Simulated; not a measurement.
C₃H₆BN at its PBE0-D4/def2-TZVP geometry, where that method's forces vanish. The species carries charge 0 and has multiplicity 1. The bonds changed during the relaxation, so this is another structure than the one it started from.

```xyz
11

C     1.7678   -1.5966   -0.1973
N     0.5988   -0.8185   -0.2048
C    -0.3530   -0.1571   -0.1955
B    -1.5910    0.7223   -0.1744
C    -1.4075    1.9788    0.5060
H     2.0535   -1.8302    0.8303
H     2.5808   -1.0517   -0.6812
H     1.5893   -2.5266   -0.7386
H    -2.5640    0.2810   -0.7161
H    -0.4725    2.2848    0.9683
H    -2.2022    2.7138    0.6034
```

**Question.** What forces (eV/Å) does B3LYP-D4/def2-TZVPP give on these atoms? (Estimate.)

**Answer.** Computed: 
```
C1   0.238 -0.159  0.001
N2  -0.115  0.070 -0.005
C3  -0.112  0.034 -0.020
B4  -0.067 -0.060 -0.052
C5  -0.037  0.120  0.047
H6   0.006 -0.001 -0.051
H7  -0.021 -0.040  0.025
H8   0.027  0.037  0.029
H9   0.087  0.052  0.055
H10 -0.069 -0.013 -0.029
H11  0.062 -0.038  0.002
```

B3LYP here is the variant with VWN-RPA as its local correlation; programs differ in this.

Wall times of runs on this molecule (11 atoms): PBE0-D4/def2-TZVPP single point, 3.6 s; B3LYP-D4/def2-TZVPP single point, 6 s; PBE0-D4/def2-TZVP relaxation, 46 s; PBE0-D4/def2-TZVP vibrational analysis, 3.4 min. They ran on 2 threads of Arm Neoverse V1. The hosts were shared, and the program was a development build.
